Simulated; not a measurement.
Computed with an electronic-structure code on PBE0-D4/def2-TZVP structures; ΔE is electronic, products minus reactants. CCSD(T)/CBS adds triple-zeta CCSD(T) − MP2 to the extrapolated MP2 energy (def2 sets, frozen cores). Functionals use def2-TZVPP. def2 core potentials past Kr. For Sb outer-core shells are correlated without core-valence functions, which leaves a few kJ/mol of doubt a bond. Each species was taken in one conformer, which may not be the lowest.

Consider the formal exchange of groups at the Si–Sb bond: `C[O][Sb]([F])[SiH3]` + `C1[SiH2]O[SiH2]1` → `[SiH3][SiH]1C[SiH2]O1` + `C[O][SbH][F]`.

(1) Is it downhill or uphill in electronic energy at CCSD(T)/CBS, and by how much? (Estimate.)

(2) What do these levels give: PBE-D4, revPBE-D4, B97M-V, PBE0-D4, r2SCAN0-D4, CAM-B3LYP-D4, r2SCAN, r2SCAN0, HF/def2-TZVPP, SCS-MP2/def2-TZVPP, HF/def2-QZVPP, MP2/def2-QZVPP? (Best estimate.)

Largest T1 diagnostic among the species: 0.015.

## Answers

(1) The calculation gave: Uphill: ΔE = +21.1 kJ/mol.

(2) The program gave: PBE-D4 15.8, revPBE-D4 14.1, B97M-V 8.3, PBE0-D4 15.2, r2SCAN0-D4 17.3, CAM-B3LYP-D4 17.2, r2SCAN 18.0, r2SCAN0 18.0, HF/def2-TZVPP 20.1, SCS-MP2/def2-TZVPP 19.8, HF/def2-QZVPP 20.9, MP2/def2-QZVPP 24.6 kJ/mol.

At CCSD(T), def2-SVP lies −3.4 kJ/mol from the extrapolated value and def2-TZVPP −5.9 kJ/mol. Leaving LDA and LC-ωPBE aside and taking each functional with its dispersion term where it has one, the values, not all of them listed here, spread over 12.6 kJ/mol, from B97M-V to B2PLYP.

Wall times of runs on species here (8 to 13 atoms): revPBE-D4/def2-TZVPP single point (4 runs), 1.6 to 3.1 s each; CAM-B3LYP-D4/def2-TZVPP single point (4 runs), 3.1 to 5.5 s each; B97M-V/def2-TZVPP single point (4 runs), 6.5 to 15 s each; CCSD(T)/def2-TZVPP single point (4 runs), 44 s to 4.4 min each. They ran on 2 to 4 threads of various Arm Neoverse and Intel Xeon processors (where recorded). Some hosts were shared, and the program was a development build.
